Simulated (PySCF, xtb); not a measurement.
Al2(mu-F)2(Me)4 (C₄H₁₂Al₂F₂), SMILES [CH3][Al]([CH3])[F].[CH3][Al]([CH3])[F] (of the two monomers; the molecule is their bridged dimer), neutral, multiplicity 1.

GFN2-xTB (xtb 6.7.1) at its own geometry gives an orbital gap of 5.91 eV and a dipole moment of 0.01 D.

Coordinates come from a PBE0-D3(BJ)/def2-SVP optimisation. The isomer is the one that the SMILES or the coordinates give; other isomers of the formula were not compared.

**Question.** What does ωB97X/def2-SVP run with PySCF give? (Estimate from the structure and the level; the computed values follow.)

**Answer.** gap 12.84 eV (levels -10.13 and 2.70 eV), dipole 0.00 D.
